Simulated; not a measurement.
Cost and result up the ladder for Nb(OEt)4 (C₈H₂₀NbO₄) (33 atoms). Total charge 0; doublet. Geometry: r2SCAN-D4/def2-SVP.

```tsv
atom	x (Å)	y (Å)	z (Å)
Nb1	-0.164	-0.448	-0.233
O2	0.644	1.045	-1.108
C3	0.679	2.445	-1.142
C4	-0.607	3.030	-1.702
H5	0.868	2.840	-0.123
H6	1.537	2.752	-1.770
H7	-0.552	4.130	-1.743
H8	-0.793	2.652	-2.719
H9	-1.468	2.751	-1.072
O10	-1.844	-1.015	0.479
C11	-2.824	-0.573	1.379
C12	-3.357	0.805	1.025
H13	-3.650	-1.309	1.378
H14	-2.399	-0.562	2.404
H15	-4.148	1.111	1.728
H16	-2.552	1.558	1.071
H17	-3.776	0.810	0.006
O18	0.582	-0.050	1.478
C19	1.728	-0.095	2.285
C20	2.714	1.000	1.915
H21	1.415	0.013	3.341
H22	2.210	-1.089	2.195
H23	3.611	0.949	2.553
H24	3.028	0.901	0.863
H25	2.255	1.993	2.042
O26	-0.067	-1.670	-1.683
C27	0.630	-2.706	-2.318
C28	1.122	-3.754	-1.336
H29	-0.049	-3.169	-3.058
H30	1.482	-2.282	-2.886
H31	1.647	-4.567	-1.862
H32	1.820	-3.310	-0.607
H33	0.277	-4.189	-0.779
```

The program on 2 threads of AMD EPYC 7R13 on a shared host and a share (18 GiB) of an NVIDIA H100 80GB HBM3. Times are rough, and most runs start from the orbitals of an earlier one. r2SCAN0-D4/def2-TZVP serves as the yardstick here, not as an exact answer. Differences are given only for rows in sets of like size (and for xTB, whose basis is part of the method), since another set adds its own error. Binding counts from free atoms at the same level (Nb sextet, O triplet, C triplet, H doublet; other spins of the atoms weren't run), without zero-point energy or a counterpoise term.

In the def2 sets Nb takes a core potential, while STO-3G treats all electrons; there is no spin–orbit coupling. Correlated methods freeze 12 core orbitals; core or outer-core shells of Nb are correlated, in sets that lack core-valence functions. Single mean-field runs in def2-TZVP are fitted with def2-universal-jkfit. No other spin state of charge 0 was run.

Correlated methods converge slowly with the basis.

```tsv
level	functions	wall time	binding energy per atom (eV)	difference from r2SCAN0-D4/def2-TZVP (eV)
HF/STO-3G	107	3.9 s	3.73	–
PBE0-D4/def2-SVP	299	4.2 s	4.27	–
PBE-D4/def2-SVP	299	4.5 s	4.37	–
MP2/def2-TZVP	532	6.5 s	4.14	0.00
PBE0-D4/def2-TZVP	532	7 s	4.22	0.07
r2SCAN0-D4/def2-TZVP	532	7.5 s	4.14	0.00
PBE-D4/def2-TZVP (with forces)	532	8.5 s	4.31	0.17
r2SCAN-D4/def2-TZVP	532	8.5 s	4.22	0.08
B97M-V/def2-TZVP (with forces)	532	12 s	4.21	0.06
```
